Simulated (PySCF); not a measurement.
Species: Ta(C5H4Me)2H2, C₁₂H₁₆Ta (doublet state).
Bonds: Ta1–C2, Ta1–C4, Ta1–C5, Ta1–C6, Ta1–C7, Ta1–C15, Ta1–C17, Ta1–C18, Ta1–C19, Ta1–C20, C2–C3, C2–C4, C2–C7, C4–C5, C5–C6, C6–C7, C15–C16, C15–C17, C15–C20, C17–C18, C18–C19, C19–C20. Hydrogens: H28, H29 on Ta1; H8, H9, H10 on C3; H11 on C4; H12 on C5; H13 on C6; H14 on C7; H21, H22, H23 on C16; H24 on C17; H25 on C18; H26 on C19; H27 on C20.

Computed with PySCF 2.14.0, PBE0-D3(BJ)/def2-SVP geometry optimisation, gas phase, def2 core potentials past Kr.

Question: Give the optimised bond lengths and angles.

Answer: 
| bond | length (pm) |
| --- | --- |
| Ta1–C2 | 241.5 |
| Ta1–C4, Ta1–C7, Ta1–C17 | 241.3 |
| Ta1–C5, Ta1–C6 | 240.1 |
| Ta1–C15 | 244.1 |
| Ta1–C18 | 237.7 |
| Ta1–C19 | 235.4 |
| Ta1–C20 | 238.5 |
| Ta1–H28, Ta1–H29 | 177.3 |
| C2–C3, C15–C16 | 149.3 |
| C2–C4 and 3 like bonds | 142.5 |
| C3–H8 and 5 like bonds | 110.0 |
| C4–C5 and 3 like bonds | 142.0 |
| C4–H11 and 3 like bonds | 108.9 |
| C5–C6, C18–C19 | 142.2 |
| C5–H12 and 3 like bonds | 108.9 |

Bonds in one row agree within 1 pm and their mean is given. A selection of angles:
| angle | degrees |
| --- | --- |
| C2–Ta1–C4 | 34.4 |
| C2–Ta1–C5 | 57.2 |
| C2–Ta1–C15 | 151.4 |
| C2–Ta1–C17 | 153.3 |
| C2–Ta1–C18 | 149.6 |
| C2–Ta1–C19 | 146.3 |
| C2–Ta1–C20 | 147.3 |
| C4–Ta1–C5 | 34.3 |
| C4–Ta1–C6 | 57.0 |
| C4–Ta1–C7 | 56.9 |
| C4–Ta1–C15 | 133.0 |
| C4–Ta1–C17 | 166.9 |
| C4–Ta1–C18 | 151.0 |
| C4–Ta1–C19 | 120.7 |
| C4–Ta1–C20 | 113.2 |
| C5–Ta1–C6 | 34.4 |
| C5–Ta1–C15 | 131.6 |
| C5–Ta1–C17 | 147.9 |
| C5–Ta1–C18 | 116.8 |
| C5–Ta1–C19 | 90.5 |
| C5–Ta1–C20 | 98.6 |
| C6–Ta1–C15 | 148.4 |
| C6–Ta1–C17 | 133.6 |
| C6–Ta1–C18 | 100.1 |
| C6–Ta1–C20 | 116.5 |
| C7–Ta1–C15 | 169.9 |
| C7–Ta1–C17 | 136.1 |
| C7–Ta1–C18 | 115.5 |
| C7–Ta1–C20 | 150.7 |
| C17–Ta1–C18 | 34.5 |
| C18–Ta1–C19 | 35.0 |
| Ta1–C2–C3 | 123.4 |
| Ta1–C2–C4 | 72.6 |
| C3–C2–C4 | 126.4 |
| C4–C2–C7 | 107.2 |
| Ta1–C4–C2 | 73.0 |
| Ta1–C4–C5 | 72.5 |
| C2–C4–C5 | 108.4 |
| Ta1–C5–C4 | 73.2 |
| Ta1–C5–C6 | 72.9 |
| C4–C5–C6 | 108.0 |
| Ta1–C7–C6 | 72.5 |
| Ta1–C15–C16 | 126.7 |
| Ta1–C15–C17 | 72.0 |

Dihedral angles: C4–Ta1–C2–C3 -123° (anticlinal); C2–Ta1–C5–C4 37° (synclinal); C2–Ta1–C6–C5 79° (synclinal); C2–Ta1–C15–C16 6° (synperiplanar); C2–Ta1–C17–C15 -123° (anticlinal); C2–Ta1–C18–C17 -129° (anticlinal); C2–Ta1–C19–C18 -125° (anticlinal); C2–Ta1–C20–C15 127° (anticlinal). The mirror-image conformer, all signs reversed, is as good.

The 12 C–C bonds span 1.416 Å (C6–C7) to 1.493 Å (C15–C16), a spread of 0.077 Å. Ta1 (tantalum bonded to 10 C and 2 H) has angles from 34.0° to 169.9°. The 10 C–Ta bonds span 2.354 Å (Ta1–C19) to 2.441 Å (Ta1–C15), a spread of 0.087 Å.

Point group: C1 (no symmetry element, even within 0.4 Å). Whether it is a minimum is left open (no frequencies). ⟨S²⟩ = 0.754 (exact for a doublet: 0.75). The optimiser warned: forces and energy converged, displacements not (flat surface).

Cost: the PBE0-D3(BJ)/def2-SVP geometry optimisation behind this (29 atoms in its input) took 2 h of wall time on one thread of Arm Neoverse N1, with a peak memory of 2.2 GiB. The host was shared with other jobs.
